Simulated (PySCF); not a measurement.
Isomers of C2H12OSSi3.

All values: PBE0/pcSseg-1 (PySCF) at GFN2-xTB geometries, gas phase, one conformer each.

Task: Rank by the highest Hirshfeld charge on any atom, lowest value first.
A. `[CH3:1][O:2][SiH2:3][Si@@H:4]([CH3:5])[S:6][SiH3:7]` with C1–O2–Si3–Si4 180°, O2–Si3–Si4–C5 62°, Si3–Si4–S6–Si7 179°
B. `[CH3:1][C@@H:2]([SiH2:3][O:4][SiH3:5])[S:6][SiH3:7]` with C1–C2–Si3–O4 55°, C2–Si3–O4–Si5 20°, C1–C2–S6–Si7 93°
C. `[CH3:1][SiH2:2][O:3][Si@@H:4]([CH3:5])[S:6][SiH3:7]` with C1–Si2–O3–Si4 -12°, Si2–O3–Si4–C5 -73°, O3–Si4–S6–Si7 56°
D. `[CH3:1][SiH2:2][CH2:3][SiH2:4][S:5][SiH2:6][OH:7]` with C1–Si2–C3–Si4 -50°, Si2–C3–Si4–S5 -49°, C3–Si4–S5–Si6 -60°, Si4–S5–Si6–O7 -178°, S5–Si6–O7–H 16°

Result: A (+0.310 e), D (+0.379 e), B (+0.395 e), C (+0.411 e).

Task: Rank by HOMO–LUMO gap, lowest first.
A. `[CH3:1][C@@H:2]([SiH2:3][O:4][SiH3:5])[S:6][SiH3:7]` with C1–C2–Si3–O4 55°, C2–Si3–O4–Si5 20°, C1–C2–S6–Si7 93°
B. `[CH3:1][S:2][Si@@H:3]([CH3:4])[SiH2:5][O:6][SiH3:7]` with C1–S2–Si3–C4 54°, S2–Si3–Si5–O6 -176°
C. `[CH3:1][O:2][SiH2:3][Si@@H:4]([CH3:5])[S:6][SiH3:7]` with C1–O2–Si3–Si4 180°, O2–Si3–Si4–C5 62°, Si3–Si4–S6–Si7 179°
D. `[CH3:1][SiH2:2][O:3][Si@@H:4]([CH3:5])[S:6][SiH3:7]` with C1–Si2–O3–Si4 -12°, Si2–O3–Si4–C5 -73°, O3–Si4–S6–Si7 56°
E. `[CH3:1][SiH2:2][CH2:3][SiH2:4][S:5][SiH2:6][OH:7]` with C1–Si2–C3–Si4 -50°, Si2–C3–Si4–S5 -49°, C3–Si4–S5–Si6 -60°, Si4–S5–Si6–O7 -178°, S5–Si6–O7–H 16°

Result: B (5.96 eV), C (6.43 eV), A (6.67 eV), E (7.33 eV), D (7.54 eV).

Task: Rank by the lowest IAO charge on any atom, highest value first.
A. `[CH3:1][S:2][Si@@H:3]([CH3:4])[SiH2:5][O:6][SiH3:7]` with C1–S2–Si3–C4 54°, S2–Si3–Si5–O6 -176°
B. `[CH3:1][SiH2:2][O:3][Si@@H:4]([CH3:5])[S:6][SiH3:7]` with C1–Si2–O3–Si4 -12°, Si2–O3–Si4–C5 -73°, O3–Si4–S6–Si7 56°
C. `[CH3:1][SiH2:2][CH2:3][SiH2:4][S:5][SiH2:6][OH:7]` with C1–Si2–C3–Si4 -50°, Si2–C3–Si4–S5 -49°, C3–Si4–S5–Si6 -60°, Si4–S5–Si6–O7 -178°, S5–Si6–O7–H 16°
D. `[CH3:1][O:2][SiH2:3][Si@@H:4]([CH3:5])[S:6][SiH3:7]` with C1–O2–Si3–Si4 180°, O2–Si3–Si4–C5 62°, Si3–Si4–S6–Si7 179°

Result: D (-0.702 e), C (-0.836 e), B (-0.882 e), A (-0.899 e).

All values together:

```
                       SMILES  μ (D)  HOMO (eV)  LUMO (eV)  lowest IAO charge (e)  highest IAO charge (e)  lowest Hirshfeld charge (e)  highest Hirshfeld charge (e)
C[C@@H]([SiH2]O[SiH3])S[SiH3]   1.55      -6.85      -0.18             -0.886 (O)             +1.028 (Si)                   -0.301 (O)                   +0.395 (Si)
       C[SiH2]C[SiH2]S[SiH2]O   1.37      -7.33       0.00             -0.836 (C)             +0.967 (Si)                   -0.305 (O)                   +0.379 (Si)
    CO[SiH2][Si@@H](C)S[SiH3]   2.08      -7.05      -0.62             -0.702 (C)             +0.738 (Si)                   -0.229 (O)                   +0.310 (Si)
    CS[Si@@H](C)[SiH2]O[SiH3]   1.91      -6.63      -0.68             -0.899 (O)             +0.894 (Si)                   -0.305 (O)                   +0.396 (Si)
    C[SiH2]O[Si@@H](C)S[SiH3]   1.08      -7.33       0.22             -0.882 (O)             +1.072 (Si)                   -0.303 (O)                   +0.411 (Si)
```

Conformers: `[CH3:1][C@@H:2]([SiH2:3][O:4][SiH3:5])[S:6][SiH3:7]` with C1–C2–Si3–O4 55°, C2–Si3–O4–Si5 20°, C1–C2–S6–Si7 93°; `[CH3:1][SiH2:2][CH2:3][SiH2:4][S:5][SiH2:6][OH:7]` with C1–Si2–C3–Si4 -50°, Si2–C3–Si4–S5 -49°, C3–Si4–S5–Si6 -60°, Si4–S5–Si6–O7 -178°, S5–Si6–O7–H 16°; `[CH3:1][O:2][SiH2:3][Si@@H:4]([CH3:5])[S:6][SiH3:7]` with C1–O2–Si3–Si4 180°, O2–Si3–Si4–C5 62°, Si3–Si4–S6–Si7 179°; `[CH3:1][S:2][Si@@H:3]([CH3:4])[SiH2:5][O:6][SiH3:7]` with C1–S2–Si3–C4 54°, S2–Si3–Si5–O6 -176°; `[CH3:1][SiH2:2][O:3][Si@@H:4]([CH3:5])[S:6][SiH3:7]` with C1–Si2–O3–Si4 -12°, Si2–O3–Si4–C5 -73°, O3–Si4–S6–Si7 56°.

Time and hardware: 5 timed runs behind this (PBE0/pcSseg-1 NMR shielding; inputs of 19 atoms) took 29 to 95 s of wall time each (median 52 s), on one thread of various Arm Neoverse and Intel Xeon processors. The hosts were shared, so the times are rough.
